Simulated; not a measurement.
All-electron atom: Lr2+ in [Rn] 5f14 7s1. Calculated with a radial shooting solver on a logarithmic mesh with Libxc functionals: scalar-relativistic Kohn-Sham, LDA (Slater exchange, Perdew-Wang correlation), spin-unpolarised, spherical densities, finite nucleus; Fermi nuclear charge, rms radius 5.95 fm (estimated from 0.836 A^(1/3) + 0.57 fm).

Radial electron density D(r) = 4 pi r^2 rho(r):

```
   r/bohr * D(r) (the largest magnitude, 209, reaches the edge; | marks zero)
0.0004858 |    *
0.0005701 |     *
 0.000669 |      *
 0.000785 |       *
0.0009286 |         *
  0.00109 |           *
 0.001279 |             *
 0.001501 |                *
 0.001761 |                  *
 0.002067 |                      *
 0.002425 |                         *
 0.002846 |                            *
 0.003367 |                                *
 0.003951 |                                   *
 0.004637 |                                     *
 0.005441 |                                       *
 0.006385 |                                        *
 0.007493 |                                        *
 0.008793 |                                      *
  0.01032 |                                     *
  0.01221 |                                   *
  0.01432 |                                  *
  0.01681 |                                   *
  0.01973 |                                      *
  0.02315 |                                           *
  0.02717 |                                                 *
  0.03188 |                                                     *
  0.03741 |                                                      *
  0.04426 |                                                   *
  0.05193 |                                              *
  0.06095 |                                           *
  0.07152 |                                            *
  0.08393 |                                                 *
  0.09849 |                                                     *
   0.1156 |                                                   *
   0.1356 |                                           *
   0.1604 |                                    *
   0.1883 |                                   *
    0.221 |                                       *
   0.2593 |                                       *
   0.3043 |                                 *
   0.3571 |                      *
    0.419 |                *
   0.4918 |              *
   0.5817 |              *
   0.6826 |             *
   0.8011 |          *
   0.9401 |       *
    1.103 |     *
    1.295 |   *
    1.519 |  *
    1.783 | *
    2.109 |*
    2.475 *
    2.904 *
    3.408 *
        4 *
    4.694 *
    5.508 *
    6.464 *
    7.646 *
```

D(r) has 5 maxima, at r = 0.00670, 0.0357, 0.102, 0.243, 0.554 bohr, and minima at 0.0143, 0.0629, 0.177, 0.488 bohr, inside which lie 1.81, 10.63, 30.37, 63.27 electrons.

Time and hardware: the calculation behind this took 0.25 s of wall time on one thread of Arm Neoverse N1. The host was shared with other jobs, which can slow a run.
